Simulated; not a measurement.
Input (RPA@PBE/cc-pVTZ):

Input:
```yaml
crystal:
  periodic: [false, false, false]
  atoms:
    - {symbol: C, position_ang: [1.99228854, -0.09195119, 0.96234920]}
    - {symbol: C, position_ang: [1.20687628, 0.90190802, 0.07780046]}
    - {symbol: C, position_ang: [0.59290912, 0.29688880, -1.14953253]}
    - {symbol: C, position_ang: [-0.59052611, -0.44122386, -1.19928913]}
    - {symbol: C, position_ang: [-1.62455388, -0.69215885, -0.30636901]}
    - {symbol: C, position_ang: [-1.80338762, -0.04881995, 1.03810323]}
    - {symbol: H, position_ang: [2.41902068, 0.39015500, 1.85637337]}
    - {symbol: H, position_ang: [1.33321412, -0.89946778, 1.28829746]}
    - {symbol: H, position_ang: [2.80880695, -0.54655131, 0.39190038]}
    - {symbol: H, position_ang: [0.44778507, 1.37126697, 0.71365969]}
    - {symbol: H, position_ang: [1.89840883, 1.71056566, -0.20469185]}
    - {symbol: H, position_ang: [1.25260245, 0.22428938, -2.01146973]}
    - {symbol: H, position_ang: [-0.74060625, -0.93097859, -2.16595813]}
    - {symbol: H, position_ang: [-2.47478457, -1.25590076, -0.67793171]}
    - {symbol: H, position_ang: [-0.92694938, -0.14834787, 1.69873815]}
    - {symbol: H, position_ang: [-2.01165158, 1.03805621, 0.99895573]}
    - {symbol: H, position_ang: [-2.64748429, -0.50094495, 1.57375317]}
basis:
  gaussian:
    orbitals: cc-pVTZ
hamiltonian:
  xc: pbe
total_charge: -1
magnetization: {spin_polarized: false}
correlation: {method: rpa, electrons: outside_noble_gas}
```

End of the output:

```
WARN dft: RAYON_NUM_THREADS=12 ignored (pool sized by the plan → 12); use --threads N
Functional definition: PBE
integrals: 1.20 GiB planned
1873 factors; integrals over basis functions are off by at most 1.1e-3 eV
0.45 GiB of the device are held for the grids
1.78 GiB of device memory are held for the factors and their scratch space
mean field: 2.72 GiB planned
mean field evaluation 1: about -6378.0780 eV, gradient 7.7e1 eV
mean field evaluation 2: about -6378.0623 eV, gradient 7.7e1 eV
mean field evaluation 4: about -6390.6290 eV, gradient 3.2e1 eV
mean field evaluation 8: about -6393.4247 eV, gradient 7.5e-1 eV
mean field evaluation 16: about -6393.4263 eV, gradient 2.1e-3 eV
mean field evaluation 32: about -6346.7273 eV, gradient 8.1e1 eV
mean field -6393.42629333 eV, -234.9540826599 hartree, gradient 3.8e-6 eV, S^2 0.000000; 0 other end points of the search recorded, 0 dependent functions left out
6 core orbitals not correlated
reference -6354.87754953 eV, -233.5374424544 hartree; 18, 18 occupied and 310, 310 virtual orbitals, 1873 factors
Total energy: -6402.72283947 eV, -235.2957244291 hartree
```
